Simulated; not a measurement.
Values are calculated unless marked as measured or tabulated.
Valence configurations of the einsteinium ion Es2+ (all share [Rn]). Level of theory: scalar-relativistic Kohn-Sham, SCAN, spin-polarised, spherical densities, finite nucleus; open shells are filled with parallel spins first (spin-orbit coupling, left out, can overturn this in heavy ions); meta-GGA in the generalised Kohn-Sham scheme; Fermi nuclear charge, rms radius 5.85 fm (estimated from 0.836 A^(1/3) + 0.57 fm) (a radial shooting solver on a logarithmic mesh with Libxc functionals). Energies are relative to 5f11; eigenvalues in eV for spin up.

| valence | E (eV) | moment (Bohr magnetons) | e(5f) | e(6d) | e(7p) |
|---|---|---|---|---|---|
| 5f11 | 0.000 | 3 | -19.855 | - | - |
| 5f10.5 7p0.5 | 4.744 | 4 | -23.841 | - | -11.286 |
| 5f10 6d1 | 5.786 | 5 | -24.490 | -15.206 | - |
| 5f10 7p1 | 10.546 | 5 | -27.870 | - | -12.555 |
| 5f9 6d2 | 13.404 | 7 | -29.273 | -16.951 | - |
| 5f9.5 7p1.5 | 17.596 | 6 | -31.971 | - | -13.555 |

NIST lists [Rn] 5f11 as the ground configuration; this level of theory agrees among the configurations tried. The energies are those of spherical high-spin densities, not of single terms. No valid solution was reached for [Rn] 5f10.5 7s0.5; [Rn] 5f10 7s1; [Rn] 5f9.5 7s1.5.

Cost: 9 timed runs behind this (3 unconverged or failed) lasted 0.32 to 1.1 s of wall time each (median 0.35 s), on one thread (processor not recorded).
